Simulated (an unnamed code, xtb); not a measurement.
## Two structures of H3KOSi

We compare X, a singlet given by its coordinates, with Y, a singlet given by its coordinates. Both are isolated molecules in the gas phase, relaxed with PBE0-D4/def2-TZVP.

X (Å):

| atom | x (Å) | y (Å) | z (Å) |
| --- | --- | --- | --- |
| K | -0.3646 | 0.7751 | -2.1493 |
| O | -0.7751 | -0.7036 | -0.1676 |
| Si | 0.9324 | -0.4846 | 0.2754 |
| H | 0.8228 | -0.0987 | 1.7437 |
| H | -1.2711 | -1.2643 | 0.4314 |
| H | 1.3799 | -1.9223 | 0.4982 |

Close contacts (Å): K1–O2 2.51, K1–Si3 3.02, O2–Si3 1.78, O2–H5 0.96, Si3–H4 1.52, Si3–H6 1.52.

Y (Å):

```yaml
atoms:
  - { symbol: K, position_ang: [-1.0063, 2.1856, -0.5785] }
  - { symbol: O, position_ang: [-0.9299, 0.8699, 1.2848] }
  - { symbol: Si, position_ang: [-0.8763, -0.0461, 2.5826] }
  - { symbol: H, position_ang: [-1.7251, 0.4555, 3.7226] }
  - { symbol: H, position_ang: [-1.3446, -1.4604, 2.3547] }
  - { symbol: H, position_ang: [0.5027, -0.1935, 3.1727] }
```

Close contacts (Å): K1–O2 2.28, O2–Si3 1.59, Si3–H4 1.51, Si3–H5 1.51, Si3–H6 1.51.

**Question.** Estimate which is lower in electronic energy at CCSD(T)/def2-TZVPP, and by roughly how much.

**Answer.** The CCSD(T)/def2-TZVPP calculation puts structure Y lower, by 1.121 eV.

Level by level:

```tsv
level	geometry	E(Y) − E(X) (eV)	departure from the last row (eV)	job, with rough time for the two
PBE0-D4/def2-TZVP	PBE0-D4/def2-TZVP	−1.078	+0.043	optimisation, 26 s
HF/def2-TZVPP	PBE0-D4/def2-TZVP	−1.273	−0.152	part of the CCSD(T) run
MP2/def2-TZVPP	PBE0-D4/def2-TZVP	−1.258	−0.137	part of the CCSD(T) run
CCSD(T)/def2-TZVPP	PBE0-D4/def2-TZVP	−1.121		single point, 35 s
```

The levels shown agree on the order. The largest departure from CCSD(T)/def2-TZVPP is that of HF/def2-TZVPP, 0.152 eV. Levels run at GFN2-xTB geometries aren't shown.

With harmonic frequencies from PBE0-D4/def2-TZVP (ideal gas, rigid rotor, one conformer each, 298.15 K, 1 atm): the zero-point term adds −0.047 eV; ΔH is −1.168 and ΔG −1.161 eV.

The correlated steps freeze 11 core orbitals; the last core shell of K is correlated, in a basis made for valence electrons. Codes used: unnamed code; the last row on 2 threads of Arm Neoverse V1 on a shared host.
